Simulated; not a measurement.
Neutral lutetium, configuration [Xe] 4f14 5d1 6s2 (the NIST ground configuration). Method: scalar-relativistic Kohn-Sham, Wu-Cohen GGA, spin-unpolarised, spherical densities, finite nucleus; Fermi nuclear charge, rms radius 5.37 fm; computed with a radial shooting solver on a logarithmic mesh with Libxc functionals.

X-ray form factor f0, the Fourier transform of the density (f0(0) = 71):

sin(theta)/lambda (1/angstrom),f0 (electrons)
0.05,69.745
0.1,66.830
0.15,63.441
0.2,60.002
0.25,56.561
0.3,53.160
0.4,46.793
0.5,41.302
0.6,36.664
0.8,29.326
1,23.968
1.25,19.498
1.5,16.728
2,13.216

The run behind this took 0.25 s of wall time on one thread (processor not recorded).
